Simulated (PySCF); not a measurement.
Finite-field polarisability of S²⁺ (sulfur, charge +2)

[Ne] 3s2 3p2, high-spin 3P determinant. All numbers are calculated (PySCF 2.14, the non-relativistic Hamiltonian (point nucleus), in dyall-acv3z (19s12p6d4f, 113 functions)). Frozen: [Ne]. Energy changes in a uniform field (μhartree):

```csv
axis,F (au),HF,MP2,CCSD,CCSD(T)
x,0.0051,-100.970,-96.630,-96.294,-96.204
x,0.0102,-403.893,-386.548,-385.199,-384.839
y,0.0052,-99.731,-96.526,-95.532,-95.410
y,0.0104,-398.973,-386.158,-382.181,-381.694
```

By symmetry the remaining axis equals y.

Derive α along x at CCSD(T) from the two fields.

With ΔE = −αF²/2 − γF⁴/24, α = −(16 ΔE(F) − ΔE(2F))/(6F²) = 7.397 bohr³.

And the mean polarisability at each level?

The components xx, yy, zz at CCSD(T) are 7.397, 7.057, 7.057, the third axis being equal by symmetry to one of the two computed. Means: HF 7.505, MP2 7.236, CCSD 7.178, CCSD(T) 7.170 bohr³.
